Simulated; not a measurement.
Someone proposes this structure and relaxes it. [trigermane]+ (intended: bonds 2 Ge–Ge, 8 Ge–H), flat 2D drawing taken as the geometry.

```xyz
11

Ge    -2.3832    -0.0008     0.0000
Ge     0.0001    -0.0008     0.0000
Ge     2.3834    -0.0008     0.0000
H     -3.8847    -0.0008     0.0000
H     -2.3832     1.5005     0.0000
H     -2.3832    -1.5002     0.0000
H      0.0001    -1.5059     0.0000
H      0.0001     1.5121     0.0000
H      3.8839    -0.0008     0.0000
H      2.3834     1.4999     0.0000
H      2.3834    -1.5022     0.0000
```
Charge +1, spin multiplicity 2.

**Question.** What does the optimisation end at, by PBE0/def2-TZVP, unrestricted?

**Answer.** After 48 energy evaluations the energy has fallen by 74.4 kcal/mol and it ends as separated Ge2H5 + GeH3 (closest contact H5···H8 14.5 Å, total charge +1). Against the intended bonding: No longer counted as bonds: Ge1–Ge2 (2.38 → 16.02 Å). The end point (C2v): saddle of order 2 or more (2492i, 319i, 19i, 14i cm⁻¹; values under 40i may be noise).

Final geometry:
```xyz
11

Ge   -11.0224    -0.0068     0.0000
Ge     4.9927     0.0069     0.0000
Ge     7.3822     0.0013     0.0000
H    -12.5397     0.0066     0.0000
H    -10.2501     1.2999     0.0000
H    -10.2732    -1.3268     0.0000
H      4.2323    -1.3245     0.0000
H      4.2389     1.3420     0.0000
H      8.9333    -0.0020     0.0000
H      7.1568     1.5661     0.0000
H      7.1494    -1.5624     0.0000
```

Another start of this set ends 100.2 kcal/mol lower at this level (the intended structure, bonds 2 Ge–Ge, 8 Ge–H; C2). <S²> is 1.31 against 0.75 for a pure state, so the energy is that of a mixture of spin states. Which piece holds the charge and spin is not read from the run. Bonds are judged by distance (1.2 times the sum of covalent radii, 1.32 for bridging hydrogen, 1.5 where pieces are held stiffly; atoms across a flat four-ring of two O, N, S or halogen bridges, and doubly bridged s-block atoms, are not joined).
